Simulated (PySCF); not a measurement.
The aim was a calculation of H7NSi2, charge +1, doublet, at a GFN2-xTB geometry (a state made from the parent by changing its charge; the spin is typed, not shown lowest) with TPSS/6-31G run with PySCF.

Input for PySCF:
```python
from pyscf import gto, scf, dft

mol = gto.M(
    atom='''
Si    1.578387   -0.219267    0.331309
N    -0.035482   -0.414052   -0.336083
Si   -1.559366    0.441227   -0.151145
H     2.431570   -0.151170   -0.870616
H     1.535309    0.948649    1.193710
H     1.827076   -1.524122    0.976743
H    -0.102774   -1.199293   -0.973455
H    -2.498376   -0.628416    0.237833
H    -1.886195    0.834239   -1.536715
H    -1.324527    1.511030    0.802789
''',
    basis='6-31g',
    charge=1,
    spin=1,
    verbose=4,
)

mf = dft.UKS(mol)
mf.xc = 'tpss,lyp'
mf.kernel()
```

The log (banner, timings and long lists left out):

```
PySCF version 2.14.0

[INPUT] verbose = 4
[INPUT] num. atoms = 10
[INPUT] num. electrons = 41
[INPUT] charge = 1
[INPUT] spin (= nelec alpha-beta = 2S) = 1
[INPUT] symmetry False subgroup None
[INPUT] Mole.unit = angstrom
[INPUT] Symbol           X                Y                Z      unit          X                Y                Z       unit  Magmom
[INPUT]  1 Si     1.578387000000  -0.219267000000   0.331309000000 AA    2.982719148574  -0.414354578155   0.626083272604 Bohr   0.0
[INPUT]  2 N     -0.035482000000  -0.414052000000  -0.336083000000 AA   -0.067051262352  -0.782444881328  -0.635104825122 Bohr   0.0
[INPUT]  3 Si    -1.559366000000   0.441227000000  -0.151145000000 AA   -2.946774667959   0.833798188763  -0.285622655097 Bohr   0.0
[INPUT]  4 H      2.431570000000  -0.151170000000  -0.870616000000 AA    4.595001352709  -0.285669898251  -1.645225799664 Bohr   0.0
[INPUT]  5 H      1.535309000000   0.948649000000   1.193710000000 AA    2.901313526580   1.792686798343   2.255784972155 Bohr   0.0
[INPUT]  6 H      1.827076000000  -1.524122000000   0.976743000000 AA    3.452673248766  -2.880173160424   1.845776764086 Bohr   0.0
[INPUT]  7 H     -0.102774000000  -1.199293000000  -0.973455000000 AA   -0.194214712726  -2.266335313108  -1.839563344588 Bohr   0.0
[INPUT]  8 H     -2.498376000000  -0.628416000000   0.237833000000 AA   -4.721246396186  -1.187534132295   0.449439233384 Bohr   0.0
[INPUT]  9 H     -1.886195000000   0.834239000000  -1.536715000000 AA   -3.564391967524   1.576483232431  -2.903970481511 Bohr   0.0
[INPUT] 10 H     -1.324527000000   1.511030000000   0.802789000000 AA   -2.502993274592   2.855432866002   1.517051345813 Bohr   0.0

nuclear repulsion = 155.040298165122
number of shells = 33
number of NR pGTOs = 142
number of NR cGTOs = 49
basis = 6-31g
ecp = {}

******** <class 'pyscf.dft.uks.UKS'> ********
method = UKS
initial guess = minao
damping factor = 0
level_shift factor = 0
DIIS = <class 'pyscf.scf.diis.CDIIS'>
diis_start_cycle = 1
diis_space = 8
diis_damp = 0
SCF conv_tol = 1e-09
SCF conv_tol_grad = None
SCF max_cycles = 50
direct_scf = True
direct_scf_tol = 1e-13
number electrons alpha = 21  beta = 20
XC library pyscf.dft.libxc version 7.1.2
    S. Lehtola, C. Steigemann, M. J. T. Oliveira, and M. A. L. Marques,  SoftwareX 7, 1–5 (2018)
XC functionals = tpss,lyp
    J. Tao, J. P. Perdew, V. N. Staroverov, and G. E. Scuseria,  Phys. Rev. Lett. 91, 146401 (2003)
    J. P. Perdew, J. Tao, V. N. Staroverov, and G. E. Scuseria,  J. Chem. Phys. 120, 6898 (2004)
    C. Lee, W. Yang, and R. G. Parr,  Phys. Rev. B 37, 785 (1988)
    B. Miehlich, A. Savin, H. Stoll, and H. Preuss,  Chem. Phys. Lett. 157, 200 (1989)
radial grids:
    Treutler-Ahlrichs [JCP 102, 346 (1995); DOI:10.1063/1.469408] (M4) radial grids

becke partition: Becke, JCP 88, 2547 (1988); DOI:10.1063/1.454033
pruning grids: <function nwchem_prune>
grids dens level: 3
symmetrized grids: False
atomic radii adjust function: <function treutler_atomic_radii_adjust>
small_rho_cutoff = 0
Set gradient conv threshold to 3.16228e-05
tot grids = 120920
init E= -637.889111088663

cycle= 1 E= -637.634188171228  delta_E= 0.255  |g|= 0.187  |ddm|=  1.9
cycle= 2 E= -637.630259366912  delta_E= 0.00393  |g|= 0.23  |ddm|= 0.447
cycle= 3 E= -637.65220178824  delta_E= -0.0219  |g|= 0.0942  |ddm|= 0.253
cycle= 4 E= -637.657583833275  delta_E= -0.00538  |g|= 0.0146  |ddm|= 0.115
cycle= 5 E= -637.657719096458  delta_E= -0.000135  |g|= 0.00289  |ddm|= 0.0191
cycle= 6 E= -637.657725849766  delta_E= -6.75e-06  |g|= 0.000576  |ddm|= 0.00589
cycle= 7 E= -637.657726190365  delta_E= -3.41e-07  |g|= 0.000249  |ddm|= 0.00143
cycle= 8 E= -637.657726241431  delta_E= -5.11e-08  |g|= 3.65e-05  |ddm|= 0.000461
cycle= 9 E= -637.65772624313  delta_E= -1.7e-09  |g|= 7.08e-06  |ddm|= 8.52e-05
cycle= 10 E= -637.657726243176  delta_E= -4.66e-11  |g|= 1.93e-06  |ddm|= 1.52e-05
Extra cycle  E= -637.65772624317  delta_E= 6.14e-12  |g|= 4.07e-06  |ddm|= 6.75e-06
converged SCF energy = -637.65772624317  <S^2> = 0.7546531  2S+1 = 2.0046477
```

Task: Diagnose this run.

Result: The correlation part of another functional was typed. The run ends without an error, but with the wrong result: -637.65773 Eh against -637.58311 Eh for the correct input (-46.82 kcal/mol). Signs: functional in use tpss,lyp in place of tpss. Mend: 'tpss'.
```diff
 mf = dft.UKS(mol)
-mf.xc = 'tpss,lyp'
+mf.xc = 'tpss'
 mf.kernel()
```
